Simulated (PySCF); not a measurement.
# Property card for In(NH3)Et3, `C[CH2][In](<-[NH3])([CH2]C)[CH2]C`

Species: In(NH3)Et3, C₆H₁₈InN.
Geometry (PBE0-D3(BJ)/def2-SVP, Å), atoms numbered from 1 in this order:
```xyz
26
C6H18InN angstrom
In     0.0005    0.0330   -0.5675
N     -0.0426   -0.1051    1.8642
H     -0.2637   -1.0511    2.1725
H     -0.7408    0.5199    2.2651
H      0.8605    0.1455    2.2647
C      2.1944   -0.0101   -0.7168
C      2.8400   -1.2374   -0.0831
H      2.5907    0.9154   -0.2632
H      2.4646    0.0498   -1.7851
H      3.9420   -1.2390   -0.1684
H      2.6137   -1.3198    0.9951
H      2.4827   -2.1730   -0.5443
C     -1.0431    1.9655   -0.6833
C     -0.3468    3.0937    0.0690
H     -2.0734    1.8265   -0.3119
H     -1.1482    2.2300   -1.7493
H     -0.8886    4.0550    0.0052
H     -0.2342    2.8726    1.1455
H      0.6705    3.2755   -0.3156
C     -1.1340   -1.8244   -0.8819
C     -2.4987   -1.8429   -0.2019
H     -0.5145   -2.6702   -0.5356
H     -1.2514   -1.9733   -1.9688
H     -3.0492   -2.7878   -0.3628
H     -2.4237   -1.7131    0.8926
H     -3.1482   -1.0292   -0.5645
```

From PBE0-D3(BJ)/def2-SVP geometry optimisation, gas phase, def2 core potentials past Kr (PySCF):

| Item | Value |
| --- | --- |
| Point group | C3 |
| Rotational constants A, B, C | 1.118, 1.113, 0.749 GHz |

From B3LYP/def2-SVPD ground state and vertical TDDFT (core frozen in the response) (PySCF):

| Item | Value |
| --- | --- |
| Dipole moment | 3.49 D |
| HOMO energy | -5.81 eV |
| LUMO energy | -0.71 eV |
| HOMO–LUMO gap | 5.10 eV |
| Lowest singlet excitation | 4.37 eV (284 nm, f = 0.010 summed over 2 states within 0.01 eV) |
| Strongest line among the 10 lowest singlet transitions | S3/S4 at 5.15 eV (241 nm, f = 0.088 summed over these states) |
| Lowest triplet excitation (Tamm–Dancoff) | 4.29 eV |
| Static isotropic polarisability | 128.3 au |

**PBE0/pcSseg-1 (def2-TZVP on In) ground state and GIAO shieldings (PySCF)**

| Item | Value |
| --- | --- |
| Lowest Mulliken atomic charge | -0.58 e on C6/C13/C20 |
| Highest Mulliken atomic charge | +0.71 e on In1 |
| 13C chemical shifts (computed TMS as zero) by class | 14.8 (C7/C14/C21), 1.4 (C6/C13/C20) ppm |
| 1H chemical shifts (computed TMS as zero) by class | 1.16 (H10/H11/H12/H17/H18/H19/H24/H25/H26), 1.10 (H3/H4/H5), 0.34 (H8/H9/H15/H16/H22/H23) ppm |
| Isotropic shieldings of nuclei other than C and H, by class | 248 (N2) ppm |
| Mayer bond orders between heavy atoms | In1–N2 0.23, In1–C6 0.86, In1–C13 0.86, In1–C20 0.86, C6–C7 1.06, C13–C14 1.06, C20–C21 1.06 |

Monoisotopic mass (most abundant isotopes): 219.0478 u.

The rotational constants are those of an oblate symmetric top; the small spread among constants that symmetry makes equal is optimisation noise. The vertical singlet–triplet gap S1 − T1 is 0.08 eV (TDDFT singlet less Tamm–Dancoff triplet). With B = h/(8π²I), that is 505.379 GHz u Å² over I, the principal moments of inertia are 452.1, 454.0 and 674.9 u Å² (most abundant isotopes); the inertial defect Ic − Ia − Ib is -231.2 u Å² (zero for a rigid planar frame, negative otherwise). The polarisability is 19.02 Å³ as a volume (1 au = 0.148185 Å³). Point group C3 permits a dipole; with 3.49 D the species has a pure rotational spectrum.

Atoms past krypton carry effective core potentials; spin–orbit coupling is left out. Atoms bound to In lack the heavy atom's spin–orbit term in their shielding, so their NMR values are less reliable. NMR classes are plain means over equivalent atoms (diastereotopic ones count apart unless rotation or inversion swaps them), as if these changed places fast; in this geometry the members of some classes differ.

For the NMR shielding job (PBE0/pcSseg-1 (def2-TZVP on In)), time: 3.3 min of wall time (grids of density and orbitals included); peak memory 1.4 GiB. Hardware: an AMD EPYC with one thread, no GPU, shared host with 64 logical CPUs at a one-minute load of 61.

One conformer stands for the species.
